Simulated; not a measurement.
Consider the substitution at a C–C bond: `BC(F)CO` + `C#CO` → `BC(F)OC#C` + CH₃OH.

Gas-phase electronic energies from the program, PBE0-D4/def2-TZVP geometries. CCSD(T)/CBS is the MP2 limit (def2-TZVPP, def2-QZVPP) plus CCSD(T) − MP2 in def2-TZVPP, frozen cores. This one scheme is used for every species. One conformer a species, not always the lowest. Close contacts that the SMILES don't draw, and that count in the energies: O···B 1.75 Å in `BC(F)CO`.

```csv
species,CCSD(T)/CBS(def2) energy (Eh)
`BC(F)CO`,-279.43524
`C#CO`,-152.38380
`BC(F)OC#C`,-316.18029
CH₃OH,-115.61712
```

(1) Work out ΔE.

Largest T1 diagnostic among the species: 0.013.

Answers

(1) ΔE = (-316.18029) + (-115.61712) − (-279.43524) − (-152.38380) = 0.02163 Eh = +56.8 kJ/mol.

In def2-TZVPP, CCSD(T) changes the Hartree–Fock value by +39.9 kJ/mol (the triples alone add +4.1 kJ/mol) and MP2 changes it by +44.4 kJ/mol.

Wall-clock times of runs on species here: CCSD(T)/def2-TZVPP single point (4 runs), 2.7 s to 2.7 min each. They ran on 2 to 4 threads of Arm Neoverse V1 or Arm Neoverse V2 (where recorded). Some shared hosts; development build.
